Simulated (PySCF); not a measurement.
A GIAO shielding run with PySCF 2.14 (density fitting, non-relativistic, gas phase) on `CCO[C@@H]1C=C[C@@H](Cl)[C@H]1[SiH3]`, C₇H₁₃ClOSi:

```
$ OMP_NUM_THREADS=1 python probes_run.py task.json out

{"job": {"kind": "nmr", "xc": "PBE0", "basis": "pcSseg-1"}, "charge": 0, "multiplicity": 1}
C      3.390777     0.800361     0.348789
C      2.032988     0.544383     0.982883
O      1.158987     0.069178    -0.017896
C     -0.178243    -0.094993     0.389184
C     -0.460332    -1.353345     1.174485
C     -1.488658    -2.020948     0.677520
C     -2.079943    -1.319116    -0.498082
Cl    -3.636966    -0.563098     0.015676
C     -1.057357    -0.250915    -0.863620
Si    -1.779138     1.392943    -1.502162
H      4.080962     1.191568     1.091172
H      3.289853     1.517458    -0.461101
H      3.788541    -0.125247    -0.057639
H      2.128424    -0.191866     1.794885
H      1.629759     1.474941     1.414590
H     -0.480221     0.777817     0.998188
H      0.126444    -1.635245     2.030872
H     -1.917345    -2.927819     1.067044
H     -2.352332    -1.974576    -1.325719
H     -0.398002    -0.676426    -1.625407
H     -0.667438     2.154813    -2.073409
H     -2.765296     1.087479    -2.536128
H     -2.370216     2.149637    -0.400227
```

Hardware: 1 thread of an Arm Neoverse V2, shared host. The job also computes population analyses, field gradients, ring-centre shieldings.

Problem. How large is the calculation?

Solution. 94 electrons, 249 basis functions and 1334 auxiliary functions.

Problem. How long does it take, and how much memory does it need?

Solution. 110 s of wall time, with 13 SCF cycles and 5 response iterations; peak memory 1.1 GiB. Times on a shared host scatter by some tens of per cent.
